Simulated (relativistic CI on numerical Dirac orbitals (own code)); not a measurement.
Radial parameters of Rn XXXVIII

These numbers are calculated, not measured: Dirac-Coulomb-Breit CI, KLI orbitals optimised for each configuration, QED by a radiative potential, unscaled Slater integrals (own radial code, finite nucleus).

Slater integrals F^k, G^k are unscaled and averaged over j, outside the closed core [Ar] 3d10; ζ comes from projecting the Hamiltonian with its Breit term on Σ l·s of the shell.

- 4s²4p⁶4d¹⁰4f³: F^2(4f,4f) = 311380, F^4(4f,4f) = 203700, F^6(4f,4f) = 149210, ζ(4f) = 21947 cm⁻¹; <r>(4f) = 0.3396, <r^2>(4f) = 0.1314 (bohr units).
- 4s²4p⁶4d⁹4f⁴: ζ(4d) = 114720, F^2(4f,4f) = 310880, F^4(4f,4f) = 203350, F^6(4f,4f) = 148950, F^2(4d,4f) = 278980, F^4(4d,4f) = 181400, G^1(4d,4f) = 288380, G^3(4d,4f) = 198190, G^5(4d,4f) = 145400, ζ(4f) = 21773 cm⁻¹; <r>(4d) = 0.3609, <r^2>(4d) = 0.149, <r>(4f) = 0.34, <r^2>(4f) = 0.1318 (bohr units).
- 4s²4p⁶4d¹⁰4f²5s: F^2(4f,4f) = 313920, F^4(4f,4f) = 205460, F^6(4f,4f) = 150530, ζ(4f) = 22364, G^3(4f,5s) = 40430 cm⁻¹; <r>(4f) = 0.3372, <r^2>(4f) = 0.1296, <r>(5s) = 0.6117, <r^2>(5s) = 0.4175 (bohr units).

Averages of the first 10 configurations, taken without configuration mixing, which lowers the lowest level and can move excited configurations by several eV; other configurations of the list can lie among them:

```json
{"Configuration": "4s²4p⁶4d¹⁰4f³", "Parity": "odd", "States": "364", "Average energy above the lowest level (eV)": "24.7"}
{"Configuration": "4s²4p⁶4d⁹4f⁴", "Parity": "even", "States": "10010", "Average energy above the lowest level (eV)": "318.6"}
{"Configuration": "4s²4p⁶4d¹⁰4f²5s", "Parity": "even", "States": "182", "Average energy above the lowest level (eV)": "309.8"}
{"Configuration": "4s²4p⁵4d¹⁰4f⁴", "Parity": "odd", "States": "6006", "Average energy above the lowest level (eV)": "634.5"}
{"Configuration": "4s²4p⁶4d¹⁰4f²5p", "Parity": "odd", "States": "546", "Average energy above the lowest level (eV)": "417.5"}
{"Configuration": "4s²4p⁶4d¹⁰4f5s²", "Parity": "odd", "States": "14", "Average energy above the lowest level (eV)": "609.0"}
{"Configuration": "4s²4p⁶4d¹⁰4f5s5p", "Parity": "even", "States": "168", "Average energy above the lowest level (eV)": "713.1"}
{"Configuration": "4s4p⁶4d¹⁰4f⁴", "Parity": "even", "States": "2002", "Average energy above the lowest level (eV)": "899.9"}
{"Configuration": "4s²4p⁶4d¹⁰4f²5d", "Parity": "even", "States": "910", "Average energy above the lowest level (eV)": "547.1"}
{"Configuration": "4s²4p⁶4d⁹4f³5s", "Parity": "odd", "States": "7280", "Average energy above the lowest level (eV)": "600.6"}
```

Time and hardware: the run behind this took 3.8 s of wall time on one thread (processor not recorded).
